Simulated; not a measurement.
Reaction (redistribution): `[CH3][Y]([NH2])[F]` + `[OH][AlH][Cl]` → `[CH3][Y]([F])[Cl]` + `[NH2][AlH][OH]`

Calculated with an electronic-structure code (gas phase, PBE0-D4/def2-TZVP geometries, no zero-point term in ΔE). CCSD(T)/CBS adds triple-zeta CCSD(T) − MP2 to the extrapolated MP2 energy (def2 sets, frozen cores). This one scheme is used for every species. DFT in def2-TZVPP. HSE06 is defined as in plane-wave codes. def2 core potentials past Kr. For Y outer-core shells are correlated without core-valence functions, which leaves a few kJ/mol of doubt a bond. One conformer a species, not always the lowest.

`[CH3][Y]([NH2])[F]`:

Z-matrix (Å, degrees):
```
C
Y 1 2.370
H 1 1.099 2 113.0
H 1 1.099 2 112.8 3 119.2
H 1 1.099 2 112.9 3 -120.5
N 2 2.135 1 117.6 3 122.9
F 2 2.006 1 120.8 3 -57.3
H 2 2.846 1 100.7 3 122.8
H 6 1.013 2 128.4 1 179.9
```

`[OH][AlH][Cl]`:

Z-matrix (Å, degrees):
```
Al
O 1 1.684
Cl 1 2.096 2 119.8
H 1 1.563 2 119.3 3 180.0
H 2 0.956 1 124.3 3 0.0
```

`[CH3][Y]([F])[Cl]`:

```xyz
7

C    -0.419    0.252    0.986
Y     0.298   -0.538   -1.087
F    -1.027   -0.326   -2.545
Cl    2.741   -0.608   -1.438
H    -0.034    1.265    1.170
H    -1.509    0.313    1.092
H    -0.050   -0.359    1.821
```

`[NH2][AlH][OH]`:

```xyz
7

N     0.555   -0.533   -1.093
Al   -0.074   -0.112    0.497
O    -0.861    1.385    0.638
H     0.483    0.044   -1.914
H     1.039   -1.390   -1.303
H     0.095   -1.097    1.720
H    -1.236    1.704    1.456
```

Problem. Is it downhill or uphill in electronic energy at CCSD(T)/CBS, and by how much? (Best estimate.)

Solution. Computed: Downhill: ΔE = -57.9 kJ/mol.

Problem. What do these levels give: HSE06-D4, CAM-B3LYP-D4, LC-ωPBE, CCSD/def2-SVP, CCSD(T)/def2-SVP, HF/def2-QZVPP? (An estimate is asked.)

Solution. Computed: HSE06-D4 -56.1, CAM-B3LYP-D4 -59.7, LC-ωPBE -59.1, CCSD/def2-SVP -56.8, CCSD(T)/def2-SVP -55.3, HF/def2-QZVPP -69.9 kJ/mol.

Largest T1 diagnostic among the species: 0.013.

From PBE to PBE0 (25 % exact exchange), in def2-TZVPP and without D4, ΔE moves by −4.9 kJ/mol. In def2-TZVPP, CCSD(T) changes the Hartree–Fock value by +13.9 kJ/mol (the triples alone add +1.7 kJ/mol) and MP2 changes it by +14.4 kJ/mol.

Wall-clock times of runs on species here (5 to 9 atoms): HSE06-D4/def2-TZVPP single point, 0.9 s on 2 threads; CAM-B3LYP-D4/def2-TZVPP single point (4 runs), 1 to 5.5 s each on 2 to 4 threads; MP2/def2-QZVPP single point (2 runs), 12 to 13 s each on 4 threads; CCSD(T)/def2-QZVPP single point (2 runs), 4.5 s to 3.2 min each on 2 threads, plus one NVIDIA H100 GPU for one of the runs. They ran on AMD EPYC 7R13 or Arm Neoverse V1 (where recorded). Some hosts and some GPUs were shared with other jobs. The program was a development build.
